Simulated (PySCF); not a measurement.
Harmonic spectrum computed at PBE0 in the def2-TZVP basis family (core potentials from Rb on, PySCF, no spin–orbit coupling):

```json
{"symmetry": "a1", "ω (cm⁻¹)": "276", "IR (km/mol)": "9.6"}
{"symmetry": "a1", "ω (cm⁻¹)": "853", "IR (km/mol)": "0.1"}
{"symmetry": "b2", "ω (cm⁻¹)": "863", "IR (km/mol)": "16.4"}
```

Question: Which molecule gave it? In each, all ligands are bound to the one heavy central atom.
A. IO₂⁺ (singlet)
B. AtO₂⁺ (singlet)
C. BiO₂⁺ (singlet)
D. SbO₂⁺ (singlet)

Answer: B. It has C2v symmetry with At–O 1.845 Å (×2).

Timing: 4 timed runs behind this (inputs of 3 atoms) needed 7.5 to 17 s of wall time each, on 2 to 4 threads of AMD EPYC 7R43 (Zen 3), where recorded. Some hosts were shared, so the times are rough.
